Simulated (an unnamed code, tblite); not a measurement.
M(CO)(SiH3) with several metals: vertical triplet (eV) at several levels, gas phase, relaxed structures; the unnamed code, xTB through tblite. Core potentials for Ag, Au in the def2 sets, no spin–orbit coupling. xTB has no spin-polarisation term. Names give formal oxidation states. The structures are stationary points that may keep the symmetry of their start. Remarks come from the PBE and PBE0 runs and from stability tests at other levels; not every state was tested. HOMO above LUMO (over both spins in singlets and doublets, within one spin in higher multiplets; at PBE or PBE0), or a gap under 0.15 eV within one spin, warns that the state may not be the lowest or that an electron is smeared out.

| species | state | geometry | GFN1-xTB | GFN2-xTB | PBE-D4/def2-TZVP | r2SCAN-D4/def2-TZVP | PBE0-D4/def2-TZVP | remarks |
| --- | --- | --- | --- | --- | --- | --- | --- | --- |
| Cu(CO)(SiH3) (CH3CuOSi) | singlet | B3LYP-D4/def2-SVP | 2.35 | 2.10 | 3.18 | 3.07 | 3.16 | – |
| Au(CO)(SiH3) (CH3AuOSi) | singlet | PBE-D4/def2-SVP | 2.41 | 2.51 | 3.81 | 3.81 | 3.81 | gap within one spin near zero at PBE or PBE0 (triplet) |

(1) Estimate the rows for Ag(CO)(SiH3) (CH3AgOSi) (singlet, PBE0-D4/def2-SVP geometry).

(1) 
```csv
species,state,geometry,GFN1-xTB,GFN2-xTB,PBE-D4/def2-TZVP,r2SCAN-D4/def2-TZVP,PBE0-D4/def2-TZVP
Ag(CO)(SiH3) (CH3AgOSi),singlet,PBE0-D4/def2-SVP,1.97,2.43,3.19,3.13,3.21
```

Over the 3 species that have every level, the mean is 2.24 at GFN1-xTB, 2.35 at GFN2-xTB, 3.39 at PBE-D4/def2-TZVP, 3.33 at r2SCAN-D4/def2-TZVP, 3.39 at PBE0-D4/def2-TZVP.

Timing (inputs of 7 atoms): PBE0-D4/def2-SVP relaxation in the unnamed code, 28 s on 4 threads. Time covers all that its run computed. The hosts were shared with other jobs. The unnamed code was a development build.
